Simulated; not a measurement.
# Exact exchange and the electronic atomisation energy of C3H2F4 (2,3,3,3-tetrafluoropropene)

C3H2F4: 9 atoms, total charge 0, spin state singlet. As SMILES, `C=C(F)C(F)(F)F`. The shape is that of a PBE0-D4/def2-TZVP optimisation.

The electronic atomisation energy y, in eV, basis def2-SVP; a is the functional's share of exact exchange. Programs: an electronic-structure code.

| functional | program | a | y (eV) |
| --- | --- | --- | --- |
| BLYP | unnamed code | 0 | 40.49 |
| PBE | unnamed code | 0 | 42.27 |
| B3LYP | unnamed code | 0.2 | ? |
| PBE0 | unnamed code | 0.25 | 40.54 |
| BHLYP | unnamed code | 0.5 | 37.81 |

Q: Fit y = c + s·a to the known rows and predict B3LYP.

A: 
1. Means of the 4 rows: a = 0.1875, y = 40.278.
2. Σ(Δa)² = 0.17188, Σ(Δa·Δy) = -1.1681, so the slope is -1.1681/0.17188 = -6.796.
3. Intercept: 40.278 − (-6.796) × 0.1875 = 41.552. The largest residual of the fit is 1.06.
4. B3LYP: 41.552 + (-6.796) × 0.2 = 40.19 eV.

The run gave 39.93 eV, so the prediction is off by +0.26 eV, within the largest residual. The rows mix families of semi-local functionals, which the line can't see.

Cost: 20 timed runs behind this took 0.08 to 17 s of wall time each (median 0.27 s), on one thread of Arm Neoverse V1 or Arm Neoverse V2. The hosts were shared, so the times are rough. The program was a development build.
